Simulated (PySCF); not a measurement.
Gas-phase reaction: 2 CF3Br → Br2 + CF4 + CF2

Method: PySCF energies plus ideal-gas RRHO corrections (1 bar). † marks an energy on the PBE0/def2-TZVP geometry and frequencies. MP2 freezes the core. All species are closed-shell singlets. Br: all electrons, no relativistic terms. MP2 isn't extrapolated to the basis-set limit.

M06-2X/def2-TZVP† gives ΔH°(298 K) = 212 kJ.

Task: What do PBE0/def2-SVP†, MP2/def2-SVP†, r2SCAN/def2-TZVP† give?

Result: PBE0/def2-SVP†: 239 kJ; MP2/def2-SVP†: 225 kJ; r2SCAN/def2-TZVP†: 237 kJ. For scale, ΔH°(298 K) is 212 kJ at this level, 210 kJ at ωB97M-V/def2-TZVP†, and runs from 151 to 285 kJ over the 20 levels computed.
